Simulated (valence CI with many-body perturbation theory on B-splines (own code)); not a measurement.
## Bk⁶⁴⁺: E2, M1 decay

Computed by valence CI with perturbative core correlation (CI+MBPT): five valence electrons over a frozen Dirac-Fock core [Ar] 3d10, radial functions for each j: 9 s, 9 p, 8 d, 6 f, 3 g, 1 h, with the one-electron correlation potential Σ1, the two-electron term Σ2, the three-electron term Σ3, Breit, model QED; selected CI, second order for the rest (own B-spline code, finite nucleus).

The last digits are not significant, and no measured levels were compared; by estimate large intervals hold to a few tenths of a per cent, small ones and those within an open d or f shell to about a per cent. Among the levels kept, up to 520 cm⁻¹ of a level comes from second order outside the variational space, and about a tenth of that is noise between levels of different J, which matters for small intervals.

Lines 1 to 11 of 11 in falling wavelength, among levels below 74.400 Ry, chosen from the decays that carry over 1 % of a level's rate. Wavelengths and rates use the calculated energies. Electric multipoles are in the length gauge, E1 and E2 with the static RPA response of the core. Weak lines are less certain than strong ones. Lines between different terms over intervals too small for the method are left out, as are lines whose strength nearly cancels.

Levels are named by their leading jj configuration (3d3/2^4 stands for four electrons in 3d with j = 3/2), which in mixed levels can hold well under half, so a name can repeat and another be missing. Letters in brackets count levels of one name in rising energy.

| λ vac (Å) | Upper | Lower | Type | A (s⁻¹) | Branch % |
| --- | --- | --- | --- | --- | --- |
| 148.7 | (4s^2 4p1/2 4p3/2 4d5/2) J=9/2 | (4s^2 4p1/2 4p3/2 4d3/2) J=7/2 | M1 | 3.36e+06 | 4.8 |
| 31.62 | (4s^2 4p1/2 4p3/2 4d5/2) J=7/2 [a] | (4s^2 4p1/2^2 4d5/2) J=5/2 | M1 | 3.44e+08 | 12.4 |
| 30.92 | (4s^2 4p1/2 4p3/2 4d5/2) J=9/2 | (4s^2 4p1/2^2 4d5/2) J=5/2 | E2 | 3.99e+07 | 56.6 |
| 30.63 | (4s^2 4p1/2 4p3/2 4d3/2) J=1/2 [a] | (4s^2 4p1/2^2 4d3/2) J=3/2 | M1 | 3.77e+08 | 1.0 |
| 30.60 | (4s^2 4p1/2 4p3/2^2) J=3/2 | (4s^2 4p1/2^2 4p3/2) J=3/2 | M1 | 5.95e+08 | 96.2 |
| 30.60 | (4s^2 4p1/2 4p3/2^2) J=3/2 | (4s^2 4p1/2^2 4p3/2) J=3/2 | E2 | 2.23e+07 | 3.6 |
| 30.04 | (4s^2 4p1/2 4p3/2^2) J=5/2 | (4s^2 4p1/2^2 4p3/2) J=3/2 | M1 | 1.01e+08 | 44.6 |
| 30.04 | (4s^2 4p1/2 4p3/2^2) J=5/2 | (4s^2 4p1/2^2 4p3/2) J=3/2 | E2 | 8.13e+07 | 36.1 |
| 29.31 | (4s^2 4p1/2 4p3/2^2) J=1/2 | (4s^2 4p1/2^2 4p3/2) J=3/2 | M1 | 3.23e+08 | 83.2 |
| 29.31 | (4s^2 4p1/2 4p3/2^2) J=1/2 | (4s^2 4p1/2^2 4p3/2) J=3/2 | E2 | 6.51e+07 | 16.8 |
| 15.23 | (4s 4p1/2^2 4p3/2 4d3/2) J=7/2 | (4s^2 4p1/2^2 4p3/2) J=3/2 | E2 | 1.24e+09 | 1.0 |

Time and hardware: the calculation behind this took 4.3 min (wall time) on one thread of Arm Neoverse V1. The host was shared with other jobs, which can slow a run.
